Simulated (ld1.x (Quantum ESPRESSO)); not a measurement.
## Pseudopotential generation for Mo: TM, PBE, fully relativistic.

Input for ld1.x (Quantum ESPRESSO) 7.5:

```
&input
   title='Mo', zed=42., rel=2, dft='PBE', iswitch=3,
   config='[Kr] 4d5 5s1 5p0', rel_dist='average',
   nld=5, rlderiv=3.35, eminld=-5.0, emaxld=5.0, deld=0.02
 /
 &inputp
   pseudotype=2, tm=.true., lloc=2,
   nlcc=.true., rcore=0.90,
   file_pseudopw='Mo.UPF', file_wfcaegen='ae.wfc', file_wfcncgen='nc.wfc', file_beta='beta', file_chi='chi'
 /
3
5S  1  0   1.00   0.00  3.10  3.10  0.0
4P  2  1   6.00   0.00  1.25  1.25  0.0
4D  3  2   5.00   0.00  1.50  1.50  0.0
 &test
   configts(1)='4p6 4d5 5s1 5p0'
 /
```

Command:

```bash
ld1.x < Mo.in > Mo.out
```

Resulting log (shortened: banner, matrices, multipoles, cross overlaps and the repeated all-electron block are left out):

```
Program LD1 v.7.5
     --------------------------- All-electron run ----------------------------

     Mo
     dirac relativistic calculation

     atomic number is 42.00
     dft =PBE   lsd =0 sic =0 latt =0  beta=0.20 tr2=1.0E-14
     Exchange-correlation= PBE
                           (   1   4   3   4   0   0   0)
     mesh =1229 r(mesh) = 100.71859 a.u. xmin = -7.00 dx = 0.01250
     1 Ry =  13.60569312 eV, c = 137.03599908

     n l j   nl                  e(Ry)          e(Ha)          e(eV)
     Spin orbit split results
     1 0 0.5 1S 1( 2.00)     -1456.2397      -728.1198    -19813.1502
     2 0 0.5 2S 1( 2.00)      -205.6283      -102.8141     -2797.7155
     2 1 0.5 2P 1( 2.00)      -189.1615       -94.5807     -2573.6732
     2 1 1.5 2P 1( 4.00)      -181.3293       -90.6647     -2467.1114
     3 0 0.5 3S 1( 2.00)       -35.0029       -17.5014      -476.2382
     3 1 0.5 3P 1( 2.00)       -28.7376       -14.3688      -390.9953
     3 1 1.5 3P 1( 4.00)       -27.4482       -13.7241      -373.4513
     4 0 0.5 4S 1( 2.00)        -4.7271        -2.3635       -64.3149
     4 1 0.5 4P 1( 2.00)        -2.9522        -1.4761       -40.1669
     4 1 1.5 4P 1( 4.00)        -2.7698        -1.3849       -37.6848
     3 2 1.5 3D 1( 4.00)       -16.3761        -8.1881      -222.8087
     3 2 2.5 3D 1( 6.00)       -16.1320        -8.0660      -219.4873
     4 2 1.5 4D 1( 2.00)        -0.2850        -0.1425        -3.8770
     4 2 2.5 4D 1( 3.00)        -0.2700        -0.1350        -3.6732
     5 0 0.5 5S 1( 1.00)        -0.3003        -0.1502        -4.0863
     5 1 0.5 5P 1( 0.00)        -0.0814        -0.0407        -1.1075
     5 1 1.5 5P 1( 0.00)        -0.0746        -0.0373        -1.0150
     Averaged results
     1 0     1S 1( 2.00)     -1456.2397      -728.1198    -19813.1502
     2 0     2S 1( 2.00)      -205.6283      -102.8141     -2797.7155
     2 1     2P 1( 6.00)      -183.9401       -91.9700     -2502.6320
     3 0     3S 1( 2.00)       -35.0029       -17.5014      -476.2382
     3 1     3P 1( 6.00)       -27.8780       -13.9390      -379.2993
     4 0     4S 1( 2.00)        -4.7271        -2.3635       -64.3149
     4 1     4P 1( 6.00)        -2.8306        -1.4153       -38.5122
     3 2     3D 1(10.00)       -16.2297        -8.1148      -220.8158
     4 2     4D 1( 5.00)        -0.2760        -0.1380        -3.7547
     5 0     5S 1( 1.00)        -0.3003        -0.1502        -4.0863
     5 1     5P 1( 0.00)        -0.0769        -0.0384        -1.0458

     final scf error:  4.3E-15 reached in  30 iterations

     Etot =   -8098.409932 Ry,   -4049.204966 Ha, -110184.480323 eV

     Ekin =    8397.507005 Ry,    4198.753503 Ha,  114253.903309 eV
     Encl =  -19566.908663 Ry,   -9783.454331 Ha, -266221.354630 eV
     Eh   =    3318.372339 Ry,    1659.186170 Ha,   45148.755713 eV
     Exc  =    -247.380614 Ry,    -123.690307 Ha,   -3365.784715 eV

     normalization and overlap integrals

     s(1S/1S) =  1.000000  <r> =   0.0352  <r2> =    0.0017  r(max) =   0.0229
     s(2S/2S) =  1.000000  <r> =   0.1534  <r2> =    0.0278  r(max) =   0.1303
     s(2P/2P) =  1.000000  <r> =   0.1308  <r2> =    0.0210  r(max) =   0.1015
     s(2P/2P) =  1.000000  <r> =   0.1353  <r2> =    0.0224  r(max) =   0.1054
     s(3S/3S) =  1.000000  <r> =   0.4287  <r2> =    0.2106  r(max) =   0.3819
     s(3P/3P) =  1.000000  <r> =   0.4233  <r2> =    0.2088  r(max) =   0.3724
     s(3P/3P) =  1.000000  <r> =   0.4339  <r2> =    0.2191  r(max) =   0.3819
     s(4S/4S) =  1.000000  <r> =   1.1077  <r2> =    1.3919  r(max) =   0.9874
     s(4P/4P) =  1.000000  <r> =   1.2168  <r2> =    1.7004  r(max) =   1.0511
     s(4P/4P) =  1.000000  <r> =   1.2482  <r2> =    1.7898  r(max) =   1.0777
     s(3D/3D) =  1.000000  <r> =   0.4132  <r2> =    0.2055  r(max) =   0.3206
     s(3D/3D) =  1.000000  <r> =   0.4167  <r2> =    0.2088  r(max) =   0.3246
     s(4D/4D) =  1.000000  <r> =   1.9809  <r2> =    4.9729  r(max) =   1.3838
     s(4D/4D) =  1.000000  <r> =   2.0130  <r2> =    5.1492  r(max) =   1.3838
     s(5S/5S) =  1.000000  <r> =   3.5958  <r2> =   14.9240  r(max) =   2.9295
     s(5P/5P) =  1.000000  <r> =   5.2678  <r2> =   32.9406  r(max) =   4.0041
     s(5P/5P) =  1.000000  <r> =   5.4458  <r2> =   35.2030  r(max) =   4.1572

     ------------------------ End of All-electron run ------------------------

     --------------------- Generating NC pseudopotential ---------------------

      Generating local pot.: lloc=2, j= 1.50, matching radius rcloc =   1.5000

      Generating local pot.: lloc=2, j= 2.50, matching radius rcloc =   1.5000

      Computing core charge for nlcc:

       r > 0.90 : true rho core
       r < 0.90 : rho core = a sin(br)/r    a=   8.55  b=   2.79

      Integrated core pseudo-charge :   4.58

     Fully relativistic calculation: |psi|^2

     Wfc 5S LC norm =  0.99997110 SC norm =  0.00002738 missing  0.00000152

     Wfc 4P LC norm =  0.99975929 SC norm =  0.00024071 missing  0.00000000

     Wfc 4P LC norm =  0.99976951 SC norm =  0.00023048 missing  0.00000001

      Wfc   5S  rcut= 3.118  Using Troullier-Martins method

      Wfc   4P  rcut= 1.237  Using Troullier-Martins method

      Wfc   4P  rcut= 1.237  Using Troullier-Martins method

     ------------------- End of pseudopotential generation -------------------

     Computing logarithmic derivative in   3.34043
     Computing logarithmic derivative in   3.34043
     Computing the partial wave expansion
     R is outside the sphere for l=    0 j= 0.50
     R is outside the sphere for l=    1 j= 0.50
     R is outside the sphere for l=    1 j= 1.50
       no projector for channel:   2
       no projector for channel:   2

     ---------------------- Testing the pseudopotential ----------------------

     Mo
     dirac relativistic calculation

     atomic number is 42.00   valence charge is 12.00
     dft =PBE   lsd =0 sic =0 latt =0  beta=0.20 tr2=1.0E-14
     mesh =1229 r(mesh) = 100.71859 xmin = -7.00 dx = 0.01250

     n l  j  nl             e AE (Ry)       e PS (Ry)    De AE-PS (Ry)
     2 1 0.5 4P   1( 2.00)       -2.95221       -2.95221       -0.00001
     2 1 1.5 4P   1( 4.00)       -2.76979       -2.76985        0.00007
     3 2 1.5 4D   1( 2.00)       -0.28496       -0.27588       -0.00907  !
     3 2 2.5 4D   1( 3.00)       -0.26997       -0.27588        0.00591  !
     1 0 0.5 5S   1( 1.00)       -0.30033       -0.30033        0.00000
     3 1 0.5 5P   1( 0.00)       -0.08140       -0.08113       -0.00026
     3 1 1.5 5P   1( 0.00)       -0.07460       -0.07457       -0.00003

     eps = 2.6E-15  iter =  9

     Etot =   -8098.409932 Ry,   -4049.204966 Ha, -110184.480323 eV
     Etotps =  -100.248002 Ry,     -50.124001 Ha,   -1363.943552 eV

     Ekin =      40.234167 Ry,      20.117083 Ha,     547.413728 eV
     Encl =    -201.856761 Ry,    -100.928380 Ha,   -2746.401145 eV
     Ehrt =      77.808933 Ry,      38.904467 Ha,    1058.644468 eV
     Ecxc =     -20.832941 Ry,     -10.416471 Ha,    -283.446604 eV
     (Ecc =      -6.394032 Ry,      -3.197016 Ha,     -86.995243 eV)
     Epseu=       4.398600 Ry,       2.199300 Ha,      59.846001 eV

     ---------------------- End of pseudopotential test ----------------------
```

Note: ghost state, extra bound levels that the all-electron valence spectrum of the same l lacks: s at -82.8 eV. A true bound ghost makes a file unfit for plane-wave use.

Generation and configuration tests took about 1.4 s on one core of a shared server CPU.

Transferability test of the new file with ld1.x, input:

```
&input
   title='Mo', zed=42., rel=2, dft='PBE', iswitch=2,
   config='[Kr] 4d5 5s1 5p0', rel_dist='average'
 /
 &test
   file_pseudo='Mo.UPF', nconf=8,
   configts(1)='4p6 4d5 5s1 5p0',
   configts(2)='4p6 4d5 5s0 5p0',
   configts(3)='4p6 4d4 5s0 5p0',
   configts(4)='4p6 4d3 5s0 5p0',
   configts(5)='4p6 4d5 5s0.5 5p0',
   configts(6)='4p6 4d5.5 5s0.5 5p0',
   configts(7)='4p6 4d4 5s1 5p0',
   configts(8)='4p6 4d4 5s2 5p0'
 /
```

```bash
ld1.x < Mo.test.in > Mo.test.out
```

Pseudopotential blocks of its output, shortened (energy terms left out; the distinct warnings before each block abridged to one line each):

```
     ---------------------- Testing the pseudopotential ----------------------

     n l  j  nl             e AE (Ry)       e PS (Ry)    De AE-PS (Ry)
     2 1 0.5 4P   1( 2.00)       -2.95221       -2.95221       -0.00001
     2 1 1.5 4P   1( 4.00)       -2.76979       -2.76985        0.00007
     3 2 1.5 4D   1( 2.00)       -0.28496       -0.27588       -0.00907  !
     3 2 2.5 4D   1( 3.00)       -0.26997       -0.27588        0.00591  !
     1 0 0.5 5S   1( 1.00)       -0.30033       -0.30033        0.00000
     3 1 0.5 5P   1( 0.00)       -0.08140       -0.08113       -0.00026
     3 1 1.5 5P   1( 0.00)       -0.07460       -0.07457       -0.00003

     eps = 3.6E-15  iter =  9

     Etot =   -8098.409932 Ry,   -4049.204966 Ha, -110184.480323 eV
     Etotps =  -100.248002 Ry,     -50.124001 Ha,   -1363.943550 eV

     ---------------------- End of pseudopotential test ----------------------

          ---------------------- Testing the pseudopotential ----------------------

     n l  j  nl             e AE (Ry)       e PS (Ry)    De AE-PS (Ry)
     2 1 0.5 4P   1( 2.00)       -3.45177       -3.44754       -0.00423
     2 1 1.5 4P   1( 4.00)       -3.26994       -3.26609       -0.00384
     3 2 1.5 4D   1( 2.00)       -0.77494       -0.76459       -0.01036  !
     3 2 2.5 4D   1( 3.00)       -0.75912       -0.76459        0.00546  !
     1 0 0.5 5S   1( 0.00)       -0.72230       -0.72426        0.00196
     3 1 0.5 5P   1( 0.00)       -0.44298       -0.44293       -0.00006
     3 1 1.5 5P   1( 0.00)       -0.43016       -0.43053        0.00037

     eps = 6.4E-16  iter =  9

     Etot =   -8097.903455 Ry,   -4048.951727 Ha, -110177.589348 eV
     Etotps =   -99.740724 Ry,     -49.870362 Ha,   -1357.041678 eV
     dEtot_ae =       0.506477 Ry
     dEtot_ps =       0.507278 Ry,   Delta E=      -0.000801 Ry

     ---------------------- End of pseudopotential test ----------------------

          ---------------------- Testing the pseudopotential ----------------------

     n l  j  nl             e AE (Ry)       e PS (Ry)    De AE-PS (Ry)
     2 1 0.5 4P   1( 2.00)       -4.29607       -4.29261       -0.00346
     2 1 1.5 4P   1( 4.00)       -4.11110       -4.10799       -0.00311
     3 2 1.5 4D   1( 1.60)       -1.54162       -1.52966       -0.01196  !
     3 2 2.5 4D   1( 2.40)       -1.52321       -1.52966        0.00645  !
     1 0 0.5 5S   1( 0.00)       -1.30097       -1.30303        0.00207
     3 1 0.5 5P   1( 0.00)       -0.94682       -0.94612       -0.00070
     3 1 1.5 5P   1( 0.00)       -0.92591       -0.92611        0.00020

     eps = 7.5E-15  iter =  7

     Etot =   -8096.767126 Ry,   -4048.383563 Ha, -110162.128809 eV
     Etotps =   -98.605404 Ry,     -49.302702 Ha,   -1341.594865 eV
     dEtot_ae =       1.642806 Ry
     dEtot_ps =       1.642598 Ry,   Delta E=       0.000208 Ry

     ---------------------- End of pseudopotential test ----------------------

          Warning: n=1, l=0 expected 0 nodes, found 1
     ---------------------- Testing the pseudopotential ----------------------

     n l  j  nl             e AE (Ry)       e PS (Ry)    De AE-PS (Ry)
     2 1 0.5 4P   1( 2.00)       -5.27444       -5.27427       -0.00016
     2 1 1.5 4P   1( 4.00)       -5.08459       -5.08468        0.00009
     3 2 1.5 4D   1( 1.20)       -2.43082       -2.41909       -0.01173  !
     3 2 2.5 4D   1( 1.80)       -2.40972       -2.41909        0.00937  !
     1 0 0.5 5S   1( 0.00)       -1.96196       -1.96196        0.00000
     3 1 0.5 5P   1( 0.00)       -1.53897       -1.53784       -0.00113
     3 1 1.5 5P   1( 0.00)       -1.50967       -1.51015        0.00048

     eps = 5.4E-15  iter =  6

     Etot =   -8094.801692 Ry,   -4047.400846 Ha, -110135.387711 eV
     Etotps =   -96.640145 Ry,     -48.320072 Ha,   -1314.856151 eV
     dEtot_ae =       3.608240 Ry
     dEtot_ps =       3.607857 Ry,   Delta E=       0.000383 Ry

     ---------------------- End of pseudopotential test ----------------------

          ---------------------- Testing the pseudopotential ----------------------

     n l  j  nl             e AE (Ry)       e PS (Ry)    De AE-PS (Ry)
     2 1 0.5 4P   1( 2.00)       -3.18985       -3.18781       -0.00203
     2 1 1.5 4P   1( 4.00)       -3.00775       -3.00593       -0.00182
     3 2 1.5 4D   1( 2.00)       -0.51933       -0.50956       -0.00977  !
     3 2 2.5 4D   1( 3.00)       -0.50396       -0.50956        0.00560  !
     1 0 0.5 5S   1( 0.50)       -0.50407       -0.50479        0.00072
     3 1 0.5 5P   1( 0.00)       -0.25353       -0.25324       -0.00028
     3 1 1.5 5P   1( 0.00)       -0.24367       -0.24371        0.00005

     eps = 4.9E-16  iter =  9

     Etot =   -8098.209490 Ry,   -4049.104745 Ha, -110181.753161 eV
     Etotps =  -100.047397 Ry,     -50.023698 Ha,   -1361.214180 eV
     dEtot_ae =       0.200443 Ry
     dEtot_ps =       0.200605 Ry,   Delta E=      -0.000162 Ry

     ---------------------- End of pseudopotential test ----------------------

          ---------------------- Testing the pseudopotential ----------------------

     n l  j  nl             e AE (Ry)       e PS (Ry)    De AE-PS (Ry)
     2 1 0.5 4P   1( 2.00)       -2.87090       -2.86873       -0.00217
     2 1 1.5 4P   1( 4.00)       -2.68946       -2.68753       -0.00193
     3 2 1.5 4D   1( 2.20)       -0.22673       -0.21791       -0.00883  !
     3 2 2.5 4D   1( 3.30)       -0.21256       -0.21791        0.00534  !
     1 0 0.5 5S   1( 0.50)       -0.27518       -0.27619        0.00101
     3 1 0.5 5P   1( 0.00)       -0.06891       -0.06884       -0.00007
     3 1 1.5 5P   1( 0.00)       -0.06303       -0.06313        0.00010

     eps = 3.2E-15  iter =  9

     Etot =   -8098.389377 Ry,   -4049.194688 Ha, -110184.200652 eV
     Etotps =  -100.227069 Ry,     -50.113534 Ha,   -1363.658739 eV
     dEtot_ae =       0.020555 Ry
     dEtot_ps =       0.020933 Ry,   Delta E=      -0.000378 Ry

     ---------------------- End of pseudopotential test ----------------------

          ---------------------- Testing the pseudopotential ----------------------

     n l  j  nl             e AE (Ry)       e PS (Ry)    De AE-PS (Ry)
     2 1 0.5 4P   1( 2.00)       -3.68108       -3.68243        0.00135
     2 1 1.5 4P   1( 4.00)       -3.49630       -3.49760        0.00130
     3 2 1.5 4D   1( 1.60)       -0.94872       -0.93809       -0.01063  !
     3 2 2.5 4D   1( 2.40)       -0.93126       -0.93809        0.00683  !
     1 0 0.5 5S   1( 1.00)       -0.80646       -0.80489       -0.00156
     3 1 0.5 5P   1( 0.00)       -0.50319       -0.50204       -0.00115
     3 1 1.5 5P   1( 0.00)       -0.48821       -0.48770       -0.00051

     eps = 8.2E-16  iter =  9

     Etot =   -8097.817282 Ry,   -4048.908641 Ha, -110176.416909 eV
     Etotps =   -99.655431 Ry,     -49.827716 Ha,   -1355.881215 eV
     dEtot_ae =       0.592650 Ry
     dEtot_ps =       0.592571 Ry,   Delta E=       0.000079 Ry

     ---------------------- End of pseudopotential test ----------------------

          ---------------------- Testing the pseudopotential ----------------------

     n l  j  nl             e AE (Ry)       e PS (Ry)    De AE-PS (Ry)
     2 1 0.5 4P   1( 2.00)       -3.14543       -3.15238        0.00695  !
     2 1 1.5 4P   1( 4.00)       -2.96045       -2.96708        0.00663  !
     3 2 1.5 4D   1( 1.60)       -0.42552       -0.41774       -0.00778  !
     3 2 2.5 4D   1( 2.40)       -0.40880       -0.41774        0.00894  !
     1 0 0.5 5S   1( 2.00)       -0.35851       -0.35654       -0.00198
     3 1 0.5 5P   1( 0.00)       -0.11157       -0.11131       -0.00026
     3 1 1.5 5P   1( 0.00)       -0.10261       -0.10272        0.00012

     eps = 9.9E-15  iter = 10

     Etot =   -8098.395369 Ry,   -4049.197684 Ha, -110184.282175 eV
     Etotps =  -100.231579 Ry,     -50.115789 Ha,   -1363.720099 eV
     dEtot_ae =       0.014564 Ry
     dEtot_ps =       0.016423 Ry,   Delta E=      -0.001860 Ry

     ---------------------- End of pseudopotential test ----------------------
```
